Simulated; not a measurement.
C2H8AgP⁺, that is Ag(PMe2H)H with one electron fewer. Total charge 1; doublet. Geometry PBE0-D4/def2-SVP, that of the neutral singlet; atoms count from 1.

```
atom   x (Å)   y (Å)   z (Å)
 Ag1  -1.271  -1.692   1.506
  P2  -0.045  -0.481  -0.195
  C3  -0.909   0.945  -0.958
  C4   1.579   0.203   0.312
  H5   0.327  -1.215  -1.353
  H6  -1.842   0.596  -1.422
  H7  -0.289   1.448  -1.715
  H8  -1.173   1.663  -0.167
  H9   1.427   0.888   1.159
 H10   2.226  -0.618   0.654
 H11   2.076   0.742  -0.508
 H12  -2.107  -2.478   2.688
```

In the def2 sets Ag takes a core potential; there is no spin–orbit coupling.

Question: Estimate the Mulliken populations from the PBE0/def2-TZVP orbitals of the program.

Answer: 
```csv
atom,charge (e),spin (α − β),d electrons
Ag1,0.34,0.43,9.75
P2,0.14,-0.01,–
C3,-0.42,0.00,–
C4,-0.42,0.00,–
H5,0.13,0.00,–
H6,0.18,0.00,–
H7,0.19,0.00,–
H8,0.17,0.00,–
H9,0.17,0.00,–
H10,0.18,0.00,–
H11,0.19,0.00,–
H12,0.16,0.57,–
```
Mulliken values depend strongly on the basis.

Question: Where does the spin sit?

Answer: Summed by element: Ag 0.43, P -0.01, C 0.00, H 0.58, of 1 unpaired in all. Largest on single atoms: H12 0.57, Ag1 0.43, P2 -0.01.

Question: And the Mayer bond orders between heavy atoms (over 0.3)?

Answer: Ag1–P2 0.77 (2.42 Å); P2–C3 1.04 (1.83 Å); P2–C4 1.04 (1.83 Å).
